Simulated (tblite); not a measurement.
C₅H₈OS₂Si.
Atom-mapped SMILES: `[CH3:1][S:2][c:3]1[cH:4][cH:5][c:6]([S:7][SiH3:8])[o:9]1` (hydrogens: H10, H11, H12 on C1; H13 on C4; H14 on C5; H15, H16, H17 on Si8)

Computed with GFN2-xTB (tblite), gas phase: L-BFGS steps from a force-field or distance-geometry start until the largest atomic force falls under 0.01 eV/Å.

Step 13: E = -737.0080 eV
```
atom  x, y, z in Å  |  force x, y, z in eV/Å
C1     -2.0890    1.7935   -0.0152   -0.018   0.108  -0.058
S2     -2.4930    0.2837    0.9045    0.015   0.060  -0.033
C3     -1.0646   -0.6778    0.6195    0.052  -0.002  -0.039
C4     -0.8071   -1.9348    1.0787   -0.018  -0.037   0.054
C5      0.4680   -2.2794    0.5814    0.051  -0.051  -0.029
C6      0.8959   -1.2112   -0.1501   -0.022  -0.013   0.035
S7      2.4013   -1.0471   -1.0105   -0.034   0.092  -0.027
Si8     2.2984    0.9295   -1.8840   -0.029  -0.157   0.090
O9     -0.0336   -0.2181   -0.1356    0.034   0.076  -0.057
H10    -1.1950    2.2542    0.3946    0.003  -0.037   0.019
H11    -2.9439    2.4509    0.1157    0.042   0.008  -0.016
H12    -1.9528    1.5648   -1.0682    0.009  -0.041   0.017
H13    -1.4511   -2.5231    1.6952   -0.022  -0.035   0.023
H14     1.0038   -3.1906    0.7322    0.031  -0.051   0.012
H15     3.5838    0.9444   -2.5558    0.022   0.052  -0.040
H16     2.2037    1.9031   -0.8065   -0.064   0.013   0.019
H17     1.1681    0.9700   -2.8000   -0.052   0.016   0.031
```

Step 14: E = -737.0107 eV
```
atom  x, y, z in Å  |  force x, y, z in eV/Å
C1     -2.0863    1.7954   -0.0168   -0.001   0.112  -0.072
S2     -2.4888    0.2839    0.9017   -0.009   0.082  -0.024
C3     -1.0606   -0.6776    0.6172    0.038  -0.005  -0.027
C4     -0.8047   -1.9348    1.0775   -0.002  -0.027   0.033
C5      0.4702   -2.2804    0.5795    0.035  -0.034  -0.013
C6      0.8987   -1.2124   -0.1509   -0.032  -0.020   0.039
S7      2.4021   -1.0490   -1.0104   -0.006   0.037  -0.016
Si8     2.2893    0.9232   -1.8761   -0.030  -0.076   0.051
O9     -0.0293   -0.2186   -0.1373    0.022   0.083  -0.057
H10    -1.1915    2.2554    0.3922    0.002  -0.040   0.020
H11    -2.9388    2.4573    0.1100    0.040  -0.022   0.002
H12    -1.9498    1.5648   -1.0693    0.013  -0.038   0.009
H13    -1.4493   -2.5223    1.6937   -0.028  -0.039   0.028
H14     1.0098   -3.1885    0.7292    0.030  -0.087   0.024
H15     3.5734    0.9370   -2.5470    0.052   0.064  -0.060
H16     2.1895    1.9036   -0.8068   -0.054   0.016   0.052
H17     1.1593    0.9751   -2.7902   -0.070  -0.004   0.011
```

Step 15: E = -737.0125 eV
```
atom  x, y, z in Å  |  force x, y, z in eV/Å
C1     -2.0843    1.7983   -0.0191    0.022   0.071  -0.060
S2     -2.4860    0.2855    0.8991   -0.008   0.075  -0.018
C3     -1.0573   -0.6775    0.6151    0.007   0.004  -0.011
C4     -0.8028   -1.9351    1.0771   -0.002  -0.013   0.017
C5      0.4720   -2.2817    0.5780    0.020  -0.044   0.014
C6      0.9002   -1.2134   -0.1509   -0.013  -0.007   0.016
S7      2.4025   -1.0500   -1.0104    0.013  -0.029   0.006
Si8     2.2826    0.9174   -1.8698   -0.018   0.027  -0.003
O9     -0.0259   -0.2180   -0.1393    0.007   0.036  -0.028
H10    -1.1890    2.2555    0.3910    0.012  -0.028   0.017
H11    -2.9347    2.4620    0.1058    0.019  -0.020   0.011
H12    -1.9475    1.5641   -1.0700    0.019  -0.028  -0.013
H13    -1.4487   -2.5226    1.6932   -0.013  -0.021   0.013
H14     1.0147   -3.1887    0.7276    0.009  -0.073   0.024
H15     3.5668    0.9333   -2.5421    0.039   0.069  -0.055
H16     2.1784    1.9042   -0.8063   -0.045   0.002   0.060
H17     1.1520    0.9787   -2.7830   -0.067  -0.022   0.010
```

Q: Estimate the geometry and energy of step 16. (The exact step hangs on the optimiser's Hessian estimate; all steps are aligned on step 15, rigid shifts and turns removed.)

A: E = -737.0136 eV, largest force 0.093 eV/Å
```
atom  x, y, z in Å  |  force x, y, z in eV/Å
C1     -2.0830    1.8011   -0.0213    0.036   0.021  -0.037
S2     -2.4846    0.2878    0.8974    0.005   0.052  -0.014
C3     -1.0556   -0.6773    0.6139   -0.015   0.002   0.005
C4     -0.8020   -1.9355    1.0773    0.007   0.007  -0.005
C5      0.4733   -2.2833    0.5776   -0.005  -0.020   0.025
C6      0.9009   -1.2140   -0.1506    0.005  -0.013   0.005
S7      2.4029   -1.0511   -1.0102    0.019  -0.054   0.016
Si8     2.2792    0.9145   -1.8665   -0.003   0.085  -0.037
O9     -0.0240   -0.2172   -0.1407   -0.003  -0.020   0.004
H10    -1.1876    2.2550    0.3908    0.025  -0.010   0.011
H11    -2.9324    2.4645    0.1037   -0.001  -0.003   0.010
H12    -1.9461    1.5631   -1.0707    0.024  -0.015  -0.035
H13    -1.4487   -2.5233    1.6933    0.000  -0.004  -0.001
H14     1.0174   -3.1903    0.7272   -0.008  -0.050   0.020
H15     3.5642    0.9334   -2.5410    0.007   0.068  -0.037
H16     2.1718    1.9046   -0.8051   -0.037  -0.015   0.053
H17     1.1472    0.9802   -2.7790   -0.054  -0.032   0.017
```

The energy changes by -0.0011 eV. The first-order estimate −F·Δx gives -0.0015 eV and the mean of the old and new forces, exact on a quadratic surface, -0.0011 eV. The step makes an angle of 62° with the force vector and moves no atom by more than 0.007 Å.

The cost below is that of the whole relaxation. The run took 0.61 s wall on one thread of an Arm Neoverse V1 (shared host).
